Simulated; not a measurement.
Reaction (ligand exchange at the Sn–O bond): `N[SiH](F)[O][SnH3]` + `N=C=O` → `O=C=[N][SnH3]` + `N[SiH](O)F`

Computed with an electronic-structure code on PBE0-D4/def2-TZVP structures; ΔE is electronic, products minus reactants. CCSD(T)/CBS is the MP2 limit (def2-TZVPP, def2-QZVPP) plus CCSD(T) − MP2 in def2-TZVPP, frozen cores. This one scheme is used for every species. DFT in def2-TZVPP. B3LYP here is the variant with VWN-RPA as its local correlation; programs differ in this. Elements past krypton have def2 core potentials. For Sn outer-core shells are correlated without core-valence functions, which leaves a few kJ/mol of doubt a bond. Each species was taken in one conformer, which may not be the lowest.

`N[SiH](F)[O][SnH3]`:

```xyz
11

N     1.236    0.351    1.128
Si    1.224   -0.462   -0.377
F     1.828    0.614   -1.394
O    -0.280   -0.885   -0.760
Sn   -1.945    0.124   -0.405
H     0.960   -0.126    1.971
H     1.949    1.037    1.318
H     2.074   -1.665   -0.491
H    -2.316   -0.128    1.238
H    -1.663    1.758   -0.783
H    -3.068   -0.618   -1.446
```

`N=C=O`:

Cartesian coordinates in Å:
```
N -0.686 0.341 -0.005
C 0.270 -0.381 0.153
O 1.103 -1.157 0.381
H -0.687 1.198 -0.529
```

`O=C=[N][SnH3]`:

Cartesian coordinates in Å:
```
O 1.963 -2.114 -0.967
C 1.157 -1.273 -0.878
N 0.325 -0.409 -0.859
Sn -0.684 0.747 0.457
H -0.631 2.307 -0.211
H -2.257 0.108 0.509
H 0.126 0.634 1.949
```

`N[SiH](O)F`:

```xyz
8

N    -0.765    0.872   -0.249
Si    0.558   -0.111    0.166
O     0.071   -1.638    0.455
F     1.536   -0.009   -1.091
H    -0.636    1.685   -0.828
H    -1.561    0.968    0.359
H     1.349    0.255    1.354
H    -0.551   -2.022   -0.167
```

```csv
level,ΔE (kJ/mol),difference from CCSD(T)/CBS
r2SCAN-D4,-3.9,3.3
B3LYP-D4,-5.0,2.2
ωB97M-V,-7.6,-0.4
PBE,-6.8,0.4
PBE0,-12.3,-5.1
B3LYP,-10.3,-3.1
SCS-MP2/def2-TZVPP,-12.8,-5.6
MP2/def2-QZVPP,-11.1,-3.9
HF/CBS(def2),-20.1,-12.9
MP2/CBS(def2),-10.1,-2.9
CCSD(T)/CBS,-7.2,0
```

Largest T1 diagnostic among the species: 0.018.

In def2-TZVPP, CCSD(T) changes the Hartree–Fock value by +10.9 kJ/mol (the triples alone add +2.2 kJ/mol) and MP2 changes it by +8.0 kJ/mol. The D4 term adds +5.3 kJ/mol with B3LYP and +3.1 kJ/mol with PBE0; it sums over pairs of atoms, weighted by their polarisabilities, and B3LYP, whose exchange is more repulsive, gets the larger term.

CCSD(T)/CBS has its own doubt, a few kJ/mol and more with outer-core shells, so smaller differences from it don't rank the levels.

Wall-clock times of runs on species here (4 to 11 atoms): PBE0-D4/def2-TZVPP single point (4 runs), 1.1 to 6 s each on 2 to 4 threads; B97M-V/def2-TZVPP single point (3 runs), 3.7 to 8.1 s each on 2 to 4 threads; wB97M-V/def2-TZVPP single point (4 runs), 4.3 to 18 s each on 2 to 4 threads; CCSD(T)/def2-TZVPP single point (4 runs), 3.2 to 46 s each on 2 to 4 threads, plus one NVIDIA H100 GPU for 2 of the runs; PBE0-D4/def2-TZVP relaxation (4 runs), 13 to 38 s each on 2 to 4 threads, plus one NVIDIA H100 GPU for one of the runs; PBE0-D4/def2-TZVP vibrational analysis (3 runs), 16 to 80 s each on 2 to 4 threads. They ran on AMD EPYC 7R13 or Arm Neoverse V2 (where recorded). Some hosts and some GPUs were shared with other jobs. The program was a development build.
